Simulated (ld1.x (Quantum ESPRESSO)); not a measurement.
# Ac (Z = 89), TM: configuration errors across variants

Ac, norm-conserving Troullier–Martins (Kleinman–Bylander form), made with ld1.x (Quantum ESPRESSO) 7.5 (PBE, fully relativistic). Core [Xe] 4f14 5d10, reference 5f0 6s2 6p6 6d1 7s1 7p0 (charge +1). Waves: 6s (bound): rc 2.70 bohr; 6d (bound): rc 3.25 bohr; 5f (bound, empty): rc 1.80 bohr; 6p (bound): rc 1.85 bohr. Local part: the p channel. Core correction: none.

Open shells are filled in proportion to 2j + 1 (rel_dist='average').

Occupied shells without a wave of their own: 7s. They enter only through the test configuration that unscreens the potential.

All-electron excitation energies from the reference (eV): (1) 5f0 6s2 6p6 6d1 7s2 7p0 -6.260; (2) 5f0 6s2 6p6 6d1 7s0 7p0 11.239; (3) 5f0 6s2 6p6 6d0 7s0 7p0 28.267; (4) 5f1 6s2 6p6 6d0 7s1 7p0 2.513; (5) 5f0 6s1 6p6 6d1 7s2 7p0 38.997.

For the base: The 7s level has no wave, so the channel is fitted at the deeper level alone: the likely source of the large errors.

Tests that are not counted but printed errors over 1 eV. “base”: 5f0 6s2 6p6 6d0 7s2 7p1 (solver errors, printed error -1.2 eV); 5f0 6s2 6p6 6d1 7s0 7p2 (solver errors, printed error -7.9 eV). “all radii scaled by about 0.92 (s 2.50, p 1.70, d 3.00, f 1.66 bohr)”: 5f0 6s2 6p6 6d0 7s2 7p1 (solver errors, printed error -1.2 eV); 5f0 6s2 6p6 6d1 7s0 7p2 (solver errors, printed error -7.9 eV). “all radii scaled by about 1.07 (s 2.88, p 1.98, d 3.46, f 1.92 bohr)”: 5f0 6s2 6p6 6d0 7s2 7p1 (solver errors, printed error -1.0 eV); 5f0 6s2 6p6 6d1 7s0 7p2 (solver errors, printed error -19.7 eV). “all radii scaled by about 1.14 (s 3.08, p 2.10, d 3.70, f 2.06 bohr)”: 5f0 6s2 6p6 6d1 7s0 7p2 (solver errors, printed error -20.0 eV). “all radii scaled by about 1.22 (s 3.30, p 2.26, d 3.98, f 2.20 bohr)”: 5f0 6s2 6p6 6d1 7s0 7p2 (solver errors, printed error -20.3 eV).

2 further variants failed, have other tests or too few solved ones, and are left out.

The file “base” misses its own reference levels by 4.8 eV. The file “all radii scaled by about 0.92 (s 2.50, p 1.70, d 3.00, f 1.66 bohr)” misses its own reference levels by 4.9 eV. The file “all radii scaled by about 1.07 (s 2.88, p 1.98, d 3.46, f 1.92 bohr)” misses its own reference levels by 4.8 eV. The file “all radii scaled by about 1.14 (s 3.08, p 2.10, d 3.70, f 2.06 bohr)” misses its own reference levels by 4.8 eV. The file “all radii scaled by about 1.22 (s 3.30, p 2.26, d 3.98, f 2.20 bohr)” misses its own reference levels by 4.8 eV. The file “all radii scaled by about 1.36 (s 3.68, p 2.52, d 4.44, f 2.46 bohr)” misses its own reference levels by 4.8 eV.

Errors AE − PS in meV (a dash: test not solved or not reliable):

| change | (1) | (2) | (3) | (4) | (5) | bound ghosts |
| --- | --- | --- | --- | --- | --- | --- |
| base | +402 | -694 | -931 | +17 | +686 | not determined |
| all radii scaled by about 0.92 (s 2.50, p 1.70, d 3.00, f 1.66 bohr) | +410 | -709 | -951 | +16 | +760 | not determined |
| all radii scaled by about 1.07 (s 2.88, p 1.98, d 3.46, f 1.92 bohr) | +552 | -957 | -1282 | +25 | +934 | not determined |
| all radii scaled by about 1.14 (s 3.08, p 2.10, d 3.70, f 2.06 bohr) | +770 | -1344 | -1793 | +36 | +1311 | not determined |
| all radii scaled by about 1.22 (s 3.30, p 2.26, d 3.98, f 2.20 bohr) | +986 | -1719 | -2274 | +50 | +1676 | not determined |
| all radii scaled by about 1.36 (s 3.68, p 2.52, d 4.44, f 2.46 bohr) | +1510 | -2588 | -3343 | +77 | +2486 | not determined |

Give the same row for: all radii scaled by about 1.29 (s 3.48, p 2.38, d 4.20, f 2.32 bohr).

+1195, -2074, -2719, +61, +2010; bound ghosts: not determined. Not counted: 5f0 6s2 6p6 6d1 7s0 7p2 (solver errors, printed error -20.6 eV).

Timing: 7 timed runs behind this took 3.4 to 5.2 s of wall time each (median 3.6 s), on one thread (processor not recorded).
